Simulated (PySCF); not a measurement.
All runs: PySCF with density fitting, gas phase, non-relativistic, closed shells, each molecule at its own PBE0-D3(BJ)/def2-TZVP geometry. Shieldings use GIAOs. Starting from wB97X-D/pcSseg-2, one thing was changed at a time: the functional to B97-2, the functional to PBE0, the functional to KT3.

Changes against wB97X-D/pcSseg-2 in 7 molecules:

```tsv
molecule	changed to	mean 13C shielding (ppm)	HOMO energy (eV)	mean 1H shielding (ppm)
C[Si](C)(C)O	B97-2	-0.6	+2.15	+0.02
C[Si](C)(C)O	PBE0	-0.1	+1.89	-0.10
C[Si](C)(C)O	KT3	-2.7	+3.18	+0.03
CNO	B97-2	-0.8	+2.21	+0.01
CNO	PBE0	-0.2	+1.94	-0.10
CNO	KT3	-3.6	+3.30	-0.06
CS(C)(=O)=O	B97-2	+0.8	+2.17	-0.01
CS(C)(=O)=O	PBE0	+0.7	+1.89	-0.12
CS(C)(=O)=O	KT3	-0.4	+3.24	-0.05
CP(C)P(F)F	B97-2	-1.5	+2.01	-0.03
CP(C)P(F)F	PBE0	-0.2	+1.78	-0.13
CP(C)P(F)F	KT3	-4.1	+2.78	-0.04
CC(C)=CCl	B97-2	+1.0	+2.05	-0.02
CC(C)=CCl	PBE0	+0.4	+1.81	-0.13
CC(C)=CCl	KT3	+2.9	+2.88	-0.04
C1CCNC1	B97-2	-1.1	+2.14	-0.02
C1CCNC1	PBE0	-0.3	+1.88	-0.14
C1CCNC1	KT3	-3.8	+3.13	-0.09
ClC1CCC1	B97-2	-1.9	+2.15	-0.06
ClC1CCC1	PBE0	-0.8	+1.89	-0.17
ClC1CCC1	KT3	-6.1	+3.14	-0.20
```

For `O=C(O)C(F)F` the wB97X-D/pcSseg-2 run gave mean 13C shielding 41.5 ppm, HOMO energy -10.79 eV, mean 1H shielding 25.47 ppm. The changed runs lost their labels:

```tsv
run	mean 13C shielding (ppm)	HOMO energy (eV)	mean 1H shielding (ppm)
A	43.4	-8.56	25.47
B	45.7	-7.32	25.48
C	42.0	-8.87	25.34
```

Question: Which run belongs to which change?

Answer: A: B97-2; B: KT3; C: PBE0.

```tsv
run	change of mean 13C shielding (ppm), here / mean of the others	change of HOMO energy (eV), here / mean of the others	change of mean 1H shielding (ppm), here / mean of the others	next best match
A	+1.9 / -0.6	+2.23 / +2.13	0.00 / -0.02	PBE0
B	+4.2 / -2.5	+3.47 / +3.09	+0.01 / -0.06	B97-2
C	+0.5 / -0.1	+1.92 / +1.87	-0.13 / -0.13	B97-2
```

Each run is given to the change whose mean effect on the other molecules lies nearest, every quantity measured in units of its scatter between molecules.

Question: Would one quantity have been enough? Give each run to the change with the nearest mean effect on that quantity alone.

Answer: HOMO energy: 3 of 3 runs rightly; mean 1H shielding: 2 of 3 runs rightly; mean 13C shielding: 1 of 3 runs rightly.

Only sets that this rule tells apart clearly are shown.

Wall times with 8 to 15 atoms in the input: B97-2/pcSseg-2 NMR shielding (8 runs), 13 to 83 s each; PBE0/pcSseg-2 NMR shielding (8 runs), 18 s to 1.9 min each; wB97X-D/pcSseg-2 NMR shielding (8 runs), 17 s to 2 min each; KT3/pcSseg-2 NMR shielding (8 runs), 19 s to 1.8 min each. They ran on 1 to 2 threads of various AMD EPYC, Arm Neoverse and Intel Xeon processors. This isn't a like-for-like benchmark. The hosts were shared with other jobs.
